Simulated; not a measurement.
Someone proposes this structure and relaxes it. Cu2Br2, start arrangement: one intended bridge.

```xyz
4

Cu    -0.2800     0.0000    -2.1981
Cu    -0.2800     0.0000     0.4419
Br    -1.5400     0.0000     2.6343
Br     2.1000     0.0000    -0.8781
```
Charge 0, spin multiplicity 1.

The numbers are results of B3LYP (VWN5)-D3(BJ)/def2-TZVP, restricted as run, not measurements.

After 12 energy evaluations the energy has fallen by 42.4 kcal/mol and the atoms rearrange to a network that is planar, 4 bonds (2 Br with 2 neighbours, 2 Cu with 2 neighbours). Against the start: No longer counted as bonds: Cu1–Cu2 (2.64 → 2.46 Å). Newly counted as bonds: Cu1–Br3 (4.99 → 2.41 Å). The end point (D2h): minimum.

Final geometry:
```xyz
4

Cu    -0.7013     0.0000    -1.0086
Cu     0.7013     0.0000     1.0085
Br    -1.7009     0.0000     1.1828
Br     1.7008     0.0000    -1.1828
```

Bonds are judged by distance (1.2 times the sum of covalent radii, 1.32 for bridging hydrogen, 1.5 where pieces are held stiffly; atoms across a flat four-ring of two O, N, S or halogen bridges, and doubly bridged s-block atoms, are not joined).
